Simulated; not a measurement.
Ga XIII, 19 electrons, occupied as [He] 2s2 2p5 3s2 3p6 3d2 (not the ground configuration). Calculated with a radial shooting solver on a logarithmic mesh with Libxc functionals: scalar-relativistic Kohn-Sham, LDA (Slater exchange, Perdew-Wang correlation), spin-polarised, spherical densities, finite nucleus; open shells are filled with parallel spins first; Fermi nuclear charge, rms radius 3.9973 fm.

Unscreened Slater integrals over Kohn-Sham orbitals (eV). They are taken over the spin-up orbitals.

F0(3d,3d): 46.111
F2(3d,3d): 23.223
F4(3d,3d): 14.874
F0(3d,3p): 43.932
F2(3d,3p): 21.376
G1(3d,3p): 24.385
G3(3d,3p): 15.770
F0(3d,3s): 43.690
G2(3d,3s): 18.548
F0(3d,2p): 59.895
F2(3d,2p): 15.779
G1(3d,2p): 13.628
G3(3d,2p): 7.8105
F0(3p,3p): 42.647
F2(3p,3p): 21.561
F0(3p,3s): 42.405
G1(3p,3s): 27.933
F0(3p,2p): 57.029
F2(3p,2p): 13.086
G0(3p,2p): 5.1695
G2(3p,2p): 5.5628
F0(3s,3s): 42.239
F0(3s,2p): 55.715
G1(3s,2p): 5.1858
F0(2p,2p): 132.31
F2(2p,2p): 62.670

Derived for the open shells (J is the average intra-shell exchange parameter used in DFT+U). 2p: J = F2/5 = 12.53 eV. 3d: Racah B = F2/49 - 5 F4/441 = 0.3053 eV, C = 35 F4/441 = 1.180 eV, C/B = 3.87, F4/F2 = 0.640, J = (F2 + F4)/14 = 2.721 eV.

Cost: the calculation behind this took 0.14 s of wall time on one thread (processor not recorded).
